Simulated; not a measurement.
Series: H-ended zinc-blende GaAs [110] rods of face-fused cages. Isolated molecules, 0 K electronic values unless said otherwise. Each species was relaxed from one start; no search for lower structures was made at this level. All members: neutral, multiplicity 1. Level: PBE-D3(BJ)/def2-SVP.  The ionisation energy is E(N − 1 electrons) − E(N electrons) at the parent's geometry.

| species | n (atoms other than H) | 1/n | vertical ionisation energy (Delta-SCF) (eV) |
|---|---|---|---|
| As23Ga23H52 rod of 10 cages | 46 | 0.0217 | 5.75 |
| As19Ga19H44 rod of 8 cages | 38 | 0.0263 | 6.01 |
| As15Ga15H36 rod of 6 cages | 30 | 0.0333 | withheld |
| As11Ga11H28 rod of 4 cages | 22 | 0.0455 | 6.85 |
| As7Ga7H20 rod of 2 cages | 14 | 0.0714 | 7.62 |

Problem. Fit vertical ionisation energy (Delta-SCF) = a + b·x to the 4 complete rows by least squares, with x = 1/n. Give a, b and the rms residual, and predict the withheld value.

Solution. Means of the 4 rows: x̄ = 0.041225, ȳ = 6.5575 eV. Σ(x − x̄)² = 0.0015328 and Σ(x − x̄)(y − ȳ) = 0.057249, so b = 37.349 and a = ȳ − b·x̄ = 5.018 eV. The rms residual is 0.084 eV. At x = 0.0333 the line gives 6.26 eV. The run for As15Ga15H36 rod of 6 cages gave 6.37 eV, so the line is off by 0.11 eV, within twice the rms residual.

Codes: unnamed code.
